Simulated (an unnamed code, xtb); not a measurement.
One start relaxed at several levels (xtb for GFN2-xTB, else the unnamed code in def2-TZVP; the unnamed code runs restricted): Ga(Me)2Cl (intended: SMILES [CH3][Ga]([CH3])[Cl]), torsions set: C2-Ga1-C6-H7 = 180 deg, C6-Ga1-C2-H3 = 180 deg.

```xyz
10

Ga     0.2508     0.4905    -0.1800
C      1.5369    -0.9673     0.4562
H      2.5658    -0.6042     0.3838
H      1.4471    -1.8848    -0.1254
H      1.3390    -1.1920     1.5075
C     -1.7905     0.4633    -0.2999
H     -2.1493     1.4210    -0.6869
H     -2.2143     0.3305     0.6994
H     -2.1545    -0.3351    -0.9476
Cl     1.1690     2.2783    -0.8071
```
Charge 0, spin multiplicity 1.

The start has about Cs symmetry, which a relaxation tends to keep; saddle points are then followed down their imaginary modes, and whether a run stops on one can hang on numerical noise. Bonds are judged by distance (1.2 times the sum of covalent radii, 1.32 for bridging hydrogen, 1.5 where pieces are held stiffly; atoms across a flat four-ring of two O, N, S or halogen bridges, and doubly bridged s-block atoms, are not joined).

```tsv
level	first stationary point	lowering from it (kcal/mol)	final structure	point group	Cl–Ga bonds (Å)	C–Ga bonds (Å)	C–H bonds (Å)	lowest mode (cm⁻¹)	rough cost (core-s, shared machine)
GFN2-xTB	probably a shallow saddle point (40i cm⁻¹, 29i cm⁻¹; another run reaches a lower structure with the same bonds)	0.1	same bonds	C1	2.105	2.045 to 2.046	1.091 to 1.094	6i	-
PBE	saddle of order 1 or more (41i, 37i cm⁻¹; values under 40i may be noise)	0.2	same bonds	C2	2.193	1.970	1.097 to 1.100	30	1000
B3LYP (VWN5)	saddle of order 2, 45i, 41i cm⁻¹	0.1	same bonds	C1	2.195	1.972	1.090 to 1.093	24	2000
```
